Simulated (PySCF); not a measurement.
Species: Ag(en)(OH)2, C₂H₁₀AgN₂O₂ (doublet state).
Bonds: Ag1–N2, Ag1–N5, Ag1–O14, Ag1–O16, N2–C3, C3–C4, C4–N5. Hydrogens: H6, H7 on N2; H8, H9 on C3; H10, H11 on C4; H12, H13 on N5; H15 on O14; H17 on O16.

Method: PySCF 2.14.0, PBE0-D3(BJ)/def2-SVP geometry optimisation, gas phase, def2 core potentials past Kr.

Q: What internal coordinates does the optimisation give?

A: 
```csv
bond,length (pm)
Ag1–N2,231.8
Ag1–N5,233.4
"Ag1–O14, Ag1–O16",204.3
"N2–C3, C4–N5",145.4
N2–H6 and 3 like bonds,101.8
C3–C4,152.7
C3–H8 and 3 like bonds,110.4
"O14–H15, O16–H17",96.4
```

Bonds in one row agree within 1 pm and their mean is given. A selection of angles:
```csv
angle,degrees
N2–Ag1–N5,76.1
N2–Ag1–O14,166.6
N2–Ag1–O16,89.5
N5–Ag1–O14,90.8
N5–Ag1–O16,165.2
O14–Ag1–O16,103.7
Ag1–N2–C3,109.2
Ag1–N2–H6,108.2
Ag1–N2–H7,105.4
C3–N2–H6,112.7
H6–N2–H7,107.2
N2–C3–C4,110.7
N2–C3–H8,113.5
N2–C3–H9,107.9
C4–C3–H8,109.0
H8–C3–H9,106.7
Ag1–O14–H15,108.0
```

Torsions: N5–Ag1–N2–C3 -16° (synperiplanar); N2–Ag1–N5–C4 -13° (synperiplanar); Ag1–N2–C3–C4 42° (synclinal); N2–C3–C4–N5 -57° (synclinal); C3–C4–N5–Ag1 40° (synclinal); H17–O16–Ag1–N2 -175° (antiperiplanar). The mirror-image conformer, all signs reversed, is as good.

Ag1 (silver bonded to 2 N and 2 O) has angles from 76.1° to 166.6°. N2 (nitrogen bonded to Ag, C and 2 H) is distorted tetrahedral (angles from 105.4° to 113.8°). O14 (oxygen bonded to Ag and H) is bent (angle 108.0°).

Stationary, but not proved a minimum. ⟨S²⟩ = 0.760 (exact for a doublet: 0.75).

The run took 9.9 min wall on Arm Neoverse V1, one thread, no GPU, on a shared host, and the process peaked at 0.83 GiB of memory. That covers the optimisation of the geometry.
